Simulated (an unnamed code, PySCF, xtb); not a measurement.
Gas-phase reaction R1 → 4 P1, each structure at its B3LYP-D3(BJ)/def2-SVP stationary point, reached from a drawn start (curvature not checked).
R1, F16Ti4 (SMILES [F][Ti]1([F])([F])<-[F][Ti]([F])([F])([F])<-[F][Ti]([F])([F])([F])<-[F][Ti]([F])([F])([F])<-[F]1) (charge 0, multiplicity 1):
```xyz
20

Ti     2.500     0.000     0.000
F      1.886     0.000     1.629
F      1.886     0.000    -1.629
F      4.220     0.000     0.000
Ti     0.000     2.500     0.000
F      0.000     1.886     1.629
F      0.000     1.886    -1.629
F      0.000     4.220     0.000
Ti    -2.500     0.000     0.000
F     -1.886     0.000     1.629
F     -1.886     0.000    -1.629
F     -4.220     0.000     0.000
Ti     0.000    -2.500     0.000
F      0.000    -1.886     1.629
F      0.000    -1.886    -1.629
F      0.000    -4.220     0.000
F      1.895     1.895     0.000
F     -1.895     1.895     0.000
F     -1.895    -1.895     0.000
F      1.895    -1.895     0.000
```
P1: F4Ti (SMILES [F][Ti]([F])([F])[F]), charge 0, multiplicity 1.

P less R. No zero-point or thermal terms; no spin–orbit coupling. One arrangement of each flexible species, with no search for the lowest.

Programs: unnamed code; PySCF for the D3/D4 terms; xtb for the GFN methods. No computed number here is a measurement.

**Question.** One of these levels gives -52.8 kJ/mol for the reaction energy. Name it.
(A) GFN1-xTB
(B) GFN2-xTB
(C) PBE-D4/def2-TZVPP
(D) wB97X-V/def2-TZVPP

**Answer.** D, wB97X-V/def2-TZVPP. The others give 77.9 (GFN1-xTB), 229.7 (GFN2-xTB), -77.5 (PBE-D4/def2-TZVPP)
